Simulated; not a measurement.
Input (wB97M-V/def2-TZVPD):

Input:
```yaml
crystal:
  periodic: [false, false, false]
  atoms:
    - {symbol: Y, position_ang: [0.14006956, -0.12057223, 0.27420535]}
    - {symbol: O, position_ang: [1.30600430, -0.13776531, -1.18696084]}
    - {symbol: F, position_ang: [-1.76786083, 0.64493771, -0.13314690]}
basis:
  gaussian:
    orbitals: def2-TZVPD
hamiltonian:
  xc: {name: wB97M-V}
total_charge: -1
magnetization: {spin_polarized: true, initial_magnetization: 1}
output: {forces: true}
```

Output:

```
Functional definition: wB97M-V
integrals: 0.06 GiB planned
730 factors; their error is unknown
integrals: 0.09 GiB planned
200 factors; integrals over basis functions are off by at most 3.7e-5 eV
mean field: 0.73 GiB planned
mean field evaluation 1: about -5804.4521 eV, gradient 3.1e1 eV
mean field evaluation 2: about -5781.3414 eV, gradient 8.4e1 eV
mean field evaluation 4: about -5809.1602 eV, gradient 3.4e0 eV
mean field evaluation 8: about -5809.2514 eV, gradient 2.0e-1 eV
mean field evaluation 16: about -5809.2731 eV, gradient 3.0e-3 eV
mean field -5809.27314895 eV, -213.4868505572 hartree, gradient 4.0e-5 eV, S^2 0.750541; 0 other end points of the search recorded, 0 dependent functions left out
the calculation of the forces begins
reference -5809.27319279 eV, -213.4868521684 hartree; 15, 14 occupied and 105, 106 virtual orbitals, 730 factors
Total energy: -5809.27319279 eV, -213.4868521684 hartree
Atom 0 at     0.140070    -0.120572     0.274205 Å, force     0.139013     0.002659    -0.192085 eV/Å
Atom 1 at     1.306004    -0.137765    -1.186961 Å, force    -0.105717    -0.009351     0.173891 eV/Å
Atom 2 at    -1.767861     0.644938    -0.133147 Å, force    -0.033295     0.006692     0.018194 eV/Å
Dipole moment:    -0.314681    -0.023732     0.502039 e Å
```

The spin state was set by rule; other spins were not relaxed.
